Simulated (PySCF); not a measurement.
The vertical singlet excitations below were computed for one of the candidates. Level of theory: TDDFT CAM-B3LYP/def2-SVPD, vertical, gas phase, core orbitals frozen in the response (PySCF 2.14.0, density-fitted response routines). Geometries: PBE0-D3(BJ)/def2-SVP, one conformer each. Atoms past krypton carry core potentials; spin–orbit coupling is left out.

```tsv
state	λ (nm)	f
S1	273.2	0.0001
S2	207.7	0.0031
S3	203.4	0.341
S4	194.6	0.028
S5	166.9	0.0001
S6	155.4	0.026
S7	153.6	0.0012
S8	149.7	0.022
S9	149.4	0.0003
S10	146.3	0.016
```

Triplets computed (Tamm–Dancoff): 3.62, 4.12, 5.40, 5.82 eV.

Task: Which structure fits?
A. `[H][In]([H])([H])<-[O]1CCCC1`
B. `C=CC(=O)Cl`
C. `C=C1CCC1`
D. `C=C=CC=O`

Result: B. Its S1 lies at 4.54 eV; the nearest of the others has S1 at 3.78 eV. S1 is HOMO→LUMO (91%). Löwdin shares by element: HOMO oxygen 54%, chlorine 29%, carbon 14% or more; LUMO carbon 66%, oxygen 18% (atoms not listed hold the other 16%). At the same level the other candidates give, for their lowest levels:
- `[H][In]([H])([H])<-[O]1CCCC1`: 209 nm (f 0.003); 204 nm (f 0.003); 178 nm (f 0.159); 174 nm (f 0.192); 165 nm (f 0.019); T1 5.49 eV; HOMO -8.68, LUMO 0.52 eV
- `C=C=CC=O`: 328 nm (f 0.000); 244 nm (f 0.000); 211 nm (f 0.287); 202 nm (f 0.000); 183 nm (f 0.222); T1 3.28 eV; HOMO -9.01, LUMO -0.78 eV
- `C=C1CCC1`: 181 nm (f 0.239); 180 nm (f 0.126); 166 nm (f 0.001); 164 nm (f 0.005); 158 nm (f 0.000); T1 4.19 eV; HOMO -8.35, LUMO 1.28 eV

Conformer computed: `[CH2:1]=[CH:2][C:3](=[O:4])[Cl:5]`: C1–C2–C3–O4 2°.

Run times: 4 timed runs behind this (TDDFT CAM-B3LYP/def2-SVPD; inputs of 8 to 17 atoms) took 31 to 85 s of wall time each, on one thread of various Arm Neoverse and Intel Xeon processors (where recorded). Some hosts were shared with other jobs, which can slow a run.
